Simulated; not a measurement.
Cartesian coordinates in Å:
```
C -1.196 -1.285 -1.069
B -0.499 -0.408 0.005
Se 0.155 -0.896 1.727
Al 0.647 1.344 1.223
S 2.649 1.840 0.483
H -0.614 -1.265 -1.998
H -2.174 -0.860 -1.325
H -1.332 -2.322 -0.762
H -0.358 0.782 -0.342
H -0.306 2.517 1.660
H 3.027 0.553 0.399
```

Charge 0, multiplicity 1.

(1) List the ωB97M-V/def2-TZVPP orbital energies in eV (the Gaussian-basis code of the program). (An estimate is asked.)

## Answers

(1) Computed: Occupied: -12368.06, -2426.42, -1588.37, -1532.83, -1423.11, -1423.10, -1423.09, -281.32, -220.42, -217.82, -189.41, -163.53, -163.44, -163.37, -160.68, -160.64, -160.62, -117.35, -76.98, -76.89, -76.83, -60.59, -60.56, -60.55, -60.52, -60.51, -23.34, -22.69, -22.22, -17.10, -14.65, -14.24, -14.21, -13.50, -12.20, -11.54, -11.23, -10.35, -9.78, -9.64. Lowest empty: 0.23, 1.29, 1.83, 2.03, 2.19, 2.87, 3.49, 3.52.

Wall-clock time of a run on this molecule (11 atoms): wB97M-V/def2-TZVPP single point, 23 s. It ran on 4 threads of Arm Neoverse V1. The host was shared, so the time is rough. The program was a development build.
